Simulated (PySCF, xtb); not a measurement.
1,2-dichlorocyclobutene (C4H4Cl2), SMILES ClC1=C(Cl)CC1.

GFN2-xTB run with xtb at its own geometry gives an orbital gap of 4.24 eV and a dipole moment of 2.33 D.

The structure is a stationary point at B3LYP-D3(BJ)/def2-SVP.

Task: What does PySCF with PBE/def2-TZVP give? (The exact figures need the calculation; the answer reports its results.)

Result: gap 4.73 eV (levels -5.82 and -1.09 eV), dipole 2.03 D.
